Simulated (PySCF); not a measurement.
**Telling isomers of C$_{6}$H$_{9}$N apart by NMR**

- geometry from GFN2-xTB
- NMR shieldings at PBE0/pcSseg-1/GIAO
- program: PySCF
- averaged over atoms made equivalent by symmetry, fast rotation or ring inversion, no relativistic terms, single conformer, in vacuum

References, each an isolated molecule treated in the same way: 1H (31.72 ppm), 13C (186.93 ppm) vs TMS. Where no couplings were computed, multiplicities follow the n + 1 count of equivalent neighbours, and m marks all less simple cases (inequivalent or close neighbours, rings, F or P nearby). Shifts are as computed. Against solution values, carbons near 30 ppm lie about +3 ppm off and those near 130 ppm about +5 ppm. Of 1211 compounds with measured shifts, 218 miss one by over three times the rms of a fit or turn the order of signals round; such compounds aren't used in these exercises.

(1) Tabulate the signals of `C/N=C/C1=CCC1`, `CC(C)=C(C)C#N` and their relative energies.

(2) What is the quickest way to tell C/N=C/C1=CCC1 from CC(C)=C(C)C#N?

Results:

(1) 
```json
{"SMILES": "C/N=C/C1=CCC1", "carbon types": "1×C 2×CH 2×CH2 1×CH3", "δC": "159.1, 156.5, 147.7, 52.0, 30.4, 29.4", "δH": "8.03 (s, 1H), 6.54 (t, 1H), 3.79 (s, 3H), 2.76 (m, 2H), 2.52 (m, 2H)", "E rel. (kcal/mol)": "28.8"}
{"SMILES": "CC(C)=C(C)C#N", "carbon types": "3×C 3×CH3", "δC": "163.9, 124.7, 109.8, 28.7, 22.0, 19.4", "δH": "2.29 (s, 3H), 1.88 (s, 3H), 1.84 (s, 3H)", "E rel. (kcal/mol)": "0.0"}
```

Energies are electronic energies at PBE0/pcSseg-1 on these geometries, without zero-point or thermal terms, each for the one conformer computed, which needn't be the lowest.

(2) Both give the same number of carbon signals, but DEPT or the intensities differ. The first has a C=N carbon (CH) at 159.1 ppm, the second a fully substituted alkene carbon (C) at 109.8 ppm. Their most deshielded carbons lie at 159.1 and 163.9 ppm. In the proton spectra the most deshielded non-exchanging signals are 8.03 (s, 1H) and 2.29 (s, 3H).

Of two timed runs behind this (PBE0/pcSseg-1 NMR shielding; inputs of 16 atoms), the shorter needed 26 s of wall time and the longer 54 s, on one thread of Intel Xeon at 2.7 GHz (where recorded). Some hosts were shared with other jobs.
